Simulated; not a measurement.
The numbers below are computed, except where a source is named.
Ionisation ladder of krypton, from Kr XXIII to Kr XXXVI. Each ion is in the ground configuration listed by NIST, and IE = E(next ion) - E(this ion), with E = 0 for the bare nucleus. Level of theory: Dirac Kohn-Sham, PBE, spin-unpolarised, spherical densities, point nucleus; open shells are shared between the two j in proportion to 2j + 1 (a radial shooting solver on a logarithmic mesh with Libxc functionals).

species,configuration,E (hartree),"IE, Delta-SCF (eV)","IE, NIST (eV)",kind,error (eV)
Kr XXIII,[Ne] 3s2 3p2,-2488.12137,990.77,999,semi-emp.,-8.2
Kr XXIV,[Ne] 3s2 3p1,-2451.71109,1042.1,1042,semi-emp.,+0.1
Kr XXV,[Ne] 3s2,-2413.41573,1157.1,1155,semi-emp.,+2.1
Kr XXVI,[Ne] 3s1,-2370.89344,1206.8,1205.2,semi-emp.,+1.6
Kr XXVII,[Ne],-2326.54439,2949.8,2929,semi-emp.,+20.9
Kr XXVIII,[He] 2s2 2p5,-2218.14246,3097.8,3072,semi-emp.,+25.8
Kr XXIX,[He] 2s2 2p4,-2104.29917,3248.2,3228,semi-emp.,+20.2
Kr XXX,[He] 2s2 2p3,-1984.93082,3400.6,3380,semi-emp.,+20.6
Kr XXXI,[He] 2s2 2p2,-1859.96220,3554.7,3584,semi-emp.,-29.3
Kr XXXII,[He] 2s2 2p1,-1729.33042,3710.0,3752,semi-emp.,-42.0
Kr XXXIII,[He] 2s2,-1592.99077,3980.0,3971,semi-emp.,+9.0
Kr XXXIV,[He] 2s1,-1446.72670,4106.4,4109.1,theory,-2.7
Kr XXXV,[He],-1295.82038,17370.4,17296.4,theory,+74.0
Kr XXXVI,1s1,-657.47032,17890.7,17936.2,theory,-45.6

Reference values: NIST Atomic Spectra Database (exp. = measured, semi-emp. = semi-empirical, theory = theoretical value adopted there). The ionisation energy per charge of the ion left behind rises most, in proportion, at Kr XXXV ([He]), from 120.78 to 496.30 eV. Against the entries that are not theoretical the mean signed error is +0.1 % and the largest -1.1 %. Spin polarisation and multiplet splitting are left out, so open shells lie too high by an amount that depends on their filling. Sharing an open shell by 2j + 1 raises it above the true ground level by a part of the spin-orbit splitting, which enters the differences from NIST.

Beside tabulated values, note that spin-unpolarised runs miss the spin-polarisation part of the exchange energy of open shells.

Time and hardware: 14 timed runs behind this needed 0.01 to 0.07 s of wall time each (median 0.04 s), on one thread (processor not recorded).
